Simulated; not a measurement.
Reactions of `[F][Al]([SH])[Cl]`.

Gas-phase electronic energies from the program, PBE0-D4/def2-TZVP geometries. CBS: MP2 limit from def2 TZ/QZ plus the TZ coupled-cluster correction, frozen cores. This one scheme is used for every species. DFT in def2-TZVPP. Elements past krypton have def2 core potentials. For Br, I outer-core shells are correlated without core-valence functions, which leaves a few kJ/mol of doubt a bond. Scalar relativity is left out up to krypton. Each species was taken in one conformer, which may not be the lowest. Close contacts that the SMILES don't draw, and that count in the energies: O···B 1.68 Å in `BCO`; H···Al 2.02 Å in `B[NH][Al]([F])[SH]`.

```
                                                          reaction  B2PLYP (eV)
           `[F][Al]([SH])[Cl]` + NH₃ → `[NH2][Al]([SH])[Cl]` + H–F         0.96
`[F][Al]([SH])[Cl]` + `C=C(S)I` → `[F][Al]([SH])[SH]` + `C=C(Cl)I`         0.73
            `[F][Al]([SH])[Cl]` + NH₃ → `[NH2][Al]([F])[Cl]` + H₂S         0.15
          `[F][Al]([SH])[Cl]` + `BCO` → `BC[O][Al]([F])[SH]` + HCl         0.26
           `[F][Al]([SH])[Cl]` + `BN` → `B[NH][Al]([F])[SH]` + HCl         1.00
             `[F][Al]([SH])[Cl]` + HBr → `[F][Al]([SH])[Br]` + HCl         0.02
            `[F][Al]([SH])[Cl]` + H₂S → `[SH][Al]([SH])[Cl]` + H–F         0.77
            `[F][Al]([SH])[Cl]` + HBr → `[SH][Al]([Cl])[Br]` + H–F         0.28
                   `[F][Al]([SH])[Cl]` + H₂ → `[F][AlH][SH]` + HCl         1.41
              `[F][Al]([SH])[Cl]` + H–F → `[F][Al]([F])[SH]` + HCl        -0.26
```

(1) Give the CCSD(T)/CBS values in the same order. (Estimate.)

Largest T1 diagnostic: 0.013, for `B[NH][Al]([F])[SH]`.

## Answers

(1) The calculation gave: 0.90, 0.74, 0.19, 0.30, 0.92, -0.01, 0.67, 0.17, 1.44, -0.20 eV.

Wall times of runs on species here (2 to 11 atoms): PBE0-D4/def2-TZVPP single point (21 runs), 0.05 to 30 s each on 2 to 4 threads; PBE0-D4/def2-TZVP relaxation (21 runs), 0.15 s to 6.1 min each on 2 to 4 threads; CCSD(T)/def2-TZVPP single point (21 runs), 0.1 s to 4.5 min each on 2 to 4 threads, plus one NVIDIA H100 GPU for one of the runs; PBE0-D4/def2-TZVP vibrational analysis (19 runs), 0.15 s to 3.2 min each on 2 to 4 threads. They ran on various AMD EPYC, Arm Neoverse and Intel Xeon processors (where recorded). Some hosts and some GPUs were shared, and the program was a development build.
